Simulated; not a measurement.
C2HBCl, SMILES `C#C[B-]Cl` (excited triplet) (charge -1, multiplicity 3). This triplet is an excited state, 0.17 eV above the relaxed singlet at the level frozen-core SC-NEVPT2@CASSCF(2e,2o)/aug-cc-pVTZ.

Cartesian coordinates (Å):
SMILES: [B-](C#C)Cl
```xyz
5

C     -1.3655    -0.0418     0.4111
C     -0.1348    -0.1446     0.1738
B      1.2920    -0.3061     0.0695
Cl     2.5529     0.7553    -0.6974
H     -2.3446    -0.2628     0.0259
```
Charge -1, spin multiplicity 3.

Q: Give the natural occupations of the active orbitals, the CASSCF energy and the corrected energy for frozen-core SC-NEVPT2@CASSCF(6e,6o)/aug-cc-pVTZ // B3LYP-D3(BJ)/def2-TZVPD.

A: 
| Property | Result |
|---|---|
| natural occupations | 1.93, 1.93, 1.01, 1.00, 0.07, 0.06 |
| CASSCF energy | -560.5411 Ha |
| corrected energy | -561.0574 Ha |
